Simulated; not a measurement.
Gas-phase electronic energies from the program, PBE0-D4/def2-TZVP geometries. CBS: MP2 limit from def2 TZ/QZ plus the TZ coupled-cluster correction, frozen cores. Functionals use def2-TZVPP. B3LYP here is the variant with VWN-RPA as its local correlation; programs differ in this. def2 core potentials past Kr. For I outer-core shells are correlated without core-valence functions, which leaves a few kJ/mol of doubt a bond. Each species was taken in one conformer, which may not be the lowest.

Consider the substitution at a C–P bond: `CCP(C)C` + `[OH][AlH][I]` → `CC[O][AlH][I]` + `CPC`.

`CCP(C)C`:

```xyz
16

C    -1.046    1.218    1.512
C    -0.336   -0.058    1.086
P     0.959    0.233   -0.198
C     1.430   -1.512   -0.536
C    -0.108    0.540   -1.664
H    -1.759    1.024    2.317
H    -1.603    1.662    0.684
H    -0.332    1.965    1.868
H    -1.056   -0.801    0.721
H     0.175   -0.506    1.945
H     2.105   -1.548   -1.393
H     1.967   -1.918    0.325
H     0.562   -2.145   -0.742
H    -0.881   -0.226   -1.782
H     0.512    0.556   -2.563
H    -0.587    1.517   -1.580
```

`[OH][AlH][I]`:

```xyz
5

O     0.337   -1.180    0.533
Al   -0.158    0.405    0.243
I    -0.209    1.259   -2.077
H     0.607   -1.787   -0.155
H    -0.577    1.303    1.456
```

`CC[O][AlH][I]`:

Cartesian coordinates in Å:
```
C -0.789 0.223 1.389
C -0.431 0.756 0.021
O -0.308 -0.289 -0.911
Al 0.957 -1.092 -1.658
I 3.267 -0.365 -1.149
H -0.933 1.046 2.094
H -1.711 -0.360 1.344
H 0.007 -0.420 1.775
H 0.501 1.334 0.077
H -1.214 1.434 -0.334
H 0.654 -2.267 -2.648
```

`CPC`:

Cartesian coordinates in Å:
```
C 0.434 0.936 -0.984
P -0.688 -0.490 -0.653
C -0.085 -0.998 1.014
H 0.503 1.630 -0.144
H 0.081 1.476 -1.865
H 1.432 0.554 -1.208
H -1.808 0.267 -0.211
H 0.884 -1.490 0.903
H -0.777 -1.725 1.443
H 0.023 -0.158 1.704
```

CCSD(T)/CBS gives +0.70 eV.

(1) Another level gave +0.75 eV. Which?
A. MP2/def2-TZVPP
B. PBE/def2-TZVPP
C. CCSD(T)/def2-TZVPP
D. B3LYP/def2-TZVPP

Largest T1 diagnostic among the species: 0.010.

## Answers

(1) A. MP2/def2-TZVPP 0.75, CCSD(T)/def2-TZVPP 0.65, B3LYP 0.53, PBE 0.60 eV.

In def2-TZVPP, CCSD(T) changes the Hartree–Fock value by +0.19 eV (the triples alone add +0.03 eV) and MP2 changes it by +0.30 eV. The D4 term adds +0.06 eV with B3LYP and +0.03 eV with PBE0; it sums over pairs of atoms, weighted by their polarisabilities, and B3LYP, whose exchange is more repulsive, gets the larger term.

CCSD(T)/CBS has its own doubt, a few kJ/mol and more with outer-core shells, so smaller differences from it don't rank the levels.

Wall times of runs on species here (5 to 16 atoms): PBE0-D4/def2-TZVPP single point (4 runs), 1.4 to 4.5 s each; PBE0-D4/def2-TZVP relaxation (4 runs), 7 to 98 s each; PBE0-D4/def2-TZVP vibrational analysis (3 runs), 38 s to 4.2 min each; CCSD(T)/def2-TZVPP single point (4 runs), 17 s to 16 min each. They ran on 2 to 4 threads of various Arm Neoverse and Intel Xeon processors. The hosts were shared, so the times are rough. The program was a development build.
